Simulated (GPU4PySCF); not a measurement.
C₄H₁₆Al₂N₂O₄, neutral, multiplicity 1. Atoms are numbered in the order given.

```xyz
28

Al     1.3132    -0.0119    -0.4613
Al    -1.3143     0.0151     0.4666
N      0.1246     1.3078     0.3197
H     -0.0872     2.0823    -0.3016
H      0.4395     1.7013     1.1995
O      2.5453    -0.5330     0.5931
C      3.8558    -0.1197     0.8651
H      4.3332     0.3565    -0.0003
H      3.8818     0.5956     1.6961
H      4.4671    -0.9814     1.1507
O      1.6172     0.4939    -2.0592
C      2.4531     0.0541    -3.0937
H      2.7472     0.9011    -3.7211
H      3.3696    -0.4186    -2.7193
H      1.9414    -0.6728    -3.7363
N     -0.1256    -1.3049    -0.3135
H     -0.4396    -1.6980    -1.1938
H      0.0860    -2.0795     0.3075
O     -1.6197    -0.4900     2.0644
C     -2.4617    -0.0553     3.0962
H     -1.9550     0.6715     3.7427
H     -3.3778     0.4157     2.7186
H     -2.7561    -0.9048     3.7202
O     -2.5440     0.5377    -0.5902
C     -3.8439     0.1078    -0.8860
H     -4.4420     0.9508    -1.2452
H     -3.8421    -0.6566    -1.6728
H     -4.3536    -0.3151    -0.0114
```
Charge 0, spin multiplicity 1.

The structure is a stationary point at B3LYP-D3(BJ)/def2-TZVP. The isomer is the one that the SMILES or the coordinates give; other isomers of the formula were not compared. Other conformers were not sampled.

All values below come from CAM-B3LYP/def2-TZVPD (GPU4PySCF).

Mulliken values depend strongly on the basis, most of all with diffuse functions as here. ESP charges are fitted to the potential on shells at 1.4 to 2.0 van der Waals radii. Atomic charges (e):

```json
[
 {"atom": "Al1", "ESP fit": "1.28", "Mulliken": "0.31", "RESP (one stage)": "1.00", "MBIS": "2.00", "IAO": "1.26", "meta-Löwdin": "…"},
 {"atom": "Al2", "ESP fit": "1.31", "Mulliken": "0.30", "RESP (one stage)": "1.05", "MBIS": "2.00", "IAO": "1.26", "meta-Löwdin": "…"},
 {"atom": "N3", "ESP fit": "-1.16", "Mulliken": "-0.40", "RESP (one stage)": "-0.85", "MBIS": "-1.59", "IAO": "-0.85", "meta-Löwdin": "-0.70"},
 {"atom": "H4", "ESP fit": "0.35", "Mulliken": "0.29", "RESP (one stage)": "0.27", "MBIS": "0.48", "IAO": "0.29", "meta-Löwdin": "0.26"},
 {"atom": "H5", "ESP fit": "0.42", "Mulliken": "0.30", "RESP (one stage)": "0.35", "MBIS": "0.47", "IAO": "0.28", "meta-Löwdin": "0.25"},
 {"atom": "O6", "ESP fit": "-0.55", "Mulliken": "-0.34", "RESP (one stage)": "-0.50", "MBIS": "-0.89", "IAO": "-0.69", "meta-Löwdin": "…"},
 {"atom": "C7", "ESP fit": "-0.05", "Mulliken": "-0.72", "RESP (one stage)": "-0.03", "MBIS": "0.05", "IAO": "-0.17", "meta-Löwdin": "…"},
 {"atom": "H8", "ESP fit": "0.04", "Mulliken": "0.28", "RESP (one stage)": "0.05", "MBIS": "0.05", "IAO": "0.11", "meta-Löwdin": "0.09"},
 {"atom": "H9", "ESP fit": "0.05", "Mulliken": "0.26", "RESP (one stage)": "0.04", "MBIS": "0.05", "IAO": "0.12", "meta-Löwdin": "0.09"},
 {"atom": "H10", "ESP fit": "0.07", "Mulliken": "0.26", "RESP (one stage)": "0.06", "MBIS": "0.07", "IAO": "0.14", "meta-Löwdin": "0.10"},
 {"atom": "O11", "ESP fit": "-0.56", "Mulliken": "-0.34", "RESP (one stage)": "-0.51", "MBIS": "-0.89", "IAO": "-0.69", "meta-Löwdin": "…"},
 {"atom": "C12", "ESP fit": "-0.02", "Mulliken": "-0.71", "RESP (one stage)": "-0.01", "MBIS": "0.05", "IAO": "-0.17", "meta-Löwdin": "…"},
 {"atom": "H13", "ESP fit": "0.06", "Mulliken": "0.26", "RESP (one stage)": "0.05", "MBIS": "0.07", "IAO": "0.14", "meta-Löwdin": "0.10"},
 {"atom": "H14", "ESP fit": "0.03", "Mulliken": "0.28", "RESP (one stage)": "0.04", "MBIS": "0.05", "IAO": "0.11", "meta-Löwdin": "0.09"},
 {"atom": "H15", "ESP fit": "0.04", "Mulliken": "0.26", "RESP (one stage)": "0.03", "MBIS": "0.05", "IAO": "0.12", "meta-Löwdin": "0.09"},
 {"atom": "N16", "ESP fit": "-1.18", "Mulliken": "-0.40", "RESP (one stage)": "-0.85", "MBIS": "-1.59", "IAO": "-0.85", "meta-Löwdin": "-0.70"},
 {"atom": "H17", "ESP fit": "0.42", "Mulliken": "0.30", "RESP (one stage)": "0.35", "MBIS": "0.47", "IAO": "0.28", "meta-Löwdin": "0.25"},
 {"atom": "H18", "ESP fit": "0.35", "Mulliken": "0.30", "RESP (one stage)": "0.27", "MBIS": "0.48", "IAO": "0.29", "meta-Löwdin": "0.26"},
 {"atom": "O19", "ESP fit": "-0.58", "Mulliken": "-0.33", "RESP (one stage)": "-0.53", "MBIS": "-0.89", "IAO": "-0.69", "meta-Löwdin": "…"},
 {"atom": "C20", "ESP fit": "-0.02", "Mulliken": "-0.71", "RESP (one stage)": "0.00", "MBIS": "0.05", "IAO": "-0.17", "meta-Löwdin": "…"},
 {"atom": "H21", "ESP fit": "0.04", "Mulliken": "0.26", "RESP (one stage)": "0.03", "MBIS": "0.05", "IAO": "0.12", "meta-Löwdin": "0.09"},
 {"atom": "H22", "ESP fit": "0.03", "Mulliken": "0.28", "RESP (one stage)": "0.04", "MBIS": "0.05", "IAO": "0.11", "meta-Löwdin": "0.09"},
 {"atom": "H23", "ESP fit": "0.07", "Mulliken": "0.26", "RESP (one stage)": "0.06", "MBIS": "0.07", "IAO": "0.14", "meta-Löwdin": "0.10"},
 {"atom": "O24", "ESP fit": "-0.57", "Mulliken": "-0.33", "RESP (one stage)": "-0.52", "MBIS": "-0.89", "IAO": "-0.69", "meta-Löwdin": "…"},
 {"atom": "C25", "ESP fit": "-0.01", "Mulliken": "-0.71", "RESP (one stage)": "0.00", "MBIS": "0.05", "IAO": "-0.17", "meta-Löwdin": "…"},
 {"atom": "H26", "ESP fit": "0.06", "Mulliken": "0.25", "RESP (one stage)": "0.05", "MBIS": "0.07", "IAO": "0.14", "meta-Löwdin": "0.10"},
 {"atom": "H27", "ESP fit": "0.03", "Mulliken": "0.26", "RESP (one stage)": "0.03", "MBIS": "0.05", "IAO": "0.12", "meta-Löwdin": "0.09"},
 {"atom": "H28", "ESP fit": "0.03", "Mulliken": "0.28", "RESP (one stage)": "0.04", "MBIS": "0.05", "IAO": "0.11", "meta-Löwdin": "0.09"}
]
```

### Question
Complete the blanks. (Estimate from the structure and the level; the computed values follow.)

### Answer

- Al1, meta-Löwdin: 1.13
- Al2, meta-Löwdin: 1.13
- O6, meta-Löwdin: -0.66
- C7, meta-Löwdin: -0.10
- O11, meta-Löwdin: -0.66
- C12, meta-Löwdin: -0.10
- O19, meta-Löwdin: -0.66
- C20, meta-Löwdin: -0.10
- O24, meta-Löwdin: -0.66
- C25, meta-Löwdin: -0.10
